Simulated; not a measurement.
Series: sandwiches with metal-metal bonds or inorganic rings. All species are isolated molecules in the gas phase. Each species was relaxed from one start; no search for lower structures was made at this level. Multiplicities of some members were assumed. In the def2 sets, heavy atoms carry core potentials.

The HOMO–LUMO gap from two functionals at the same geometries (PBE-D3(BJ)/def2-SVP), both: PBE-D3(BJ)/def2-SVPD and PBE0-D3(BJ)/def2-SVPD.

```json
[
 {"species": "diberyllocene Be2Cp2", "PBE0-D3(BJ)/def2-SVPD (eV)": "5.96"},
 {"species": "Fe(P5)2", "PBE0-D3(BJ)/def2-SVPD (eV)": "3.41"},
 {"species": "dilithium stannole Li2[C4H4Sn]", "PBE0-D3(BJ)/def2-SVPD (eV)": "4.17"},
 {"species": "dilithium silole Li2[C4H4Si]", "PBE0-D3(BJ)/def2-SVPD (eV)": "4.66"}
]
```

**Question.** What does PBE-D3(BJ)/def2-SVPD give for each?

**Answer.** 
- diberyllocene Be2Cp2: 4.32
- Fe(P5)2: 1.60
- dilithium stannole Li2[C4H4Sn]: 2.92
- dilithium silole Li2[C4H4Si]: 3.16
Over these rows, drawn at random from the members with no instability flagged (it was tested for open shells, ions and some series alone), PBE minus PBE0-D3(BJ): mean -1.55 eV, from -1.80 eV to -1.26 eV.
